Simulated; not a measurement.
Program: an electronic-structure code.

input.yaml

```yaml
accuracy: low
crystal:
  lattice:
    - [7.506661, 0.0, 0.0]
    - [0.0, 7.506661, 0.0]
    - [0.0, 0.0, 7.506661]
  atoms:
    - { symbol: O, position: [1.03230983, 0.53077531, 0.91738135], spin: 1.0 }
    - { symbol: O, position: [0.87957839, 0.50337252, 0.95486641], spin: 1.0 }
    - { symbol: O, position: [0.85215244, 0.53327012, 0.58116105], spin: 1.0 }
    - { symbol: O, position: [0.86218669, 0.41102202, 0.47605644], spin: 1.0 }
    - { symbol: O, position: [0.17847853, 0.17392585, 0.76505207], spin: 1.0 }
    - { symbol: O, position: [0.16073544, 0.07444787, 0.63819449], spin: 1.0 }
    - { symbol: O, position: [0.39076205, 0.82130884, 0.42054978], spin: 1.0 }
    - { symbol: O, position: [0.25445754, 0.7381893, 0.46540141], spin: 1.0 }
    - { symbol: O, position: [0.52797968, 0.15167339, 0.09669645], spin: 1.0 }
    - { symbol: O, position: [0.54509878, 0.31440782, 0.07785139], spin: 1.0 }
    - { symbol: O, position: [0.79917283, 0.88188625, 0.31324179], spin: 1.0 }
    - { symbol: O, position: [0.68514781, 0.85529993, 0.19675322], spin: 1.0 }
    - { symbol: O, position: [0.49329022, 0.3603688, 0.59196817], spin: 1.0 }
    - { symbol: O, position: [0.43671231, 0.2888418, 0.45144037], spin: 1.0 }
    - { symbol: O, position: [0.40703204, 0.82463334, 0.88162501], spin: 1.0 }
    - { symbol: O, position: [0.38646992, 0.66737332, 0.90751599], spin: 1.0 }
    - { symbol: O, position: [1.07380132, 0.12655854, 0.2716353], spin: 1.0 }
    - { symbol: O, position: [1.10440363, 0.14993648, 0.11620383], spin: 1.0 }
    - { symbol: O, position: [0.81592962, 0.91784257, 0.77282857], spin: 1.0 }
    - { symbol: O, position: [0.69309545, 1.01075712, 0.8023613], spin: 1.0 }
magnetization:
  spin_polarized: true
basis:
  ecutwfc: 420.0
kpoints:
  mp_grid: { grid: [1, 1, 1] }
hamiltonian:
  xc: pbe
scf:
  occupations: { method: fermi_dirac, width: 0.05 }
  lower_state_search: "off"
  max_iter: 80
md:
  timestep: 1
  n_steps: 25
  ensemble: nvt_langevin
  temperature: 300.0
  initial_velocities: maxwell_boltzmann
  seed: 480141
  friction: 0.02
  pressure: 1.0
```

Launched with:

```bash
$ dft run input.yaml --threads 1 --pin off --max-ram 3072MiB --backend cpu --events-out ev --progress --plain --runs-dir out
```

Question: Does this input run?

Answer: The program refused the input.

```
Error: invalid value for `md.pressure`: only applies to ensemble: npt_langevin — drop it or switch ensemble
```

The PBE dynamics run behind this (20 atoms in its input) lasted 0.02 s of wall time on one thread of Intel Xeon 6975P-C (Granite Rapids). The host was shared, and the program was a development build.
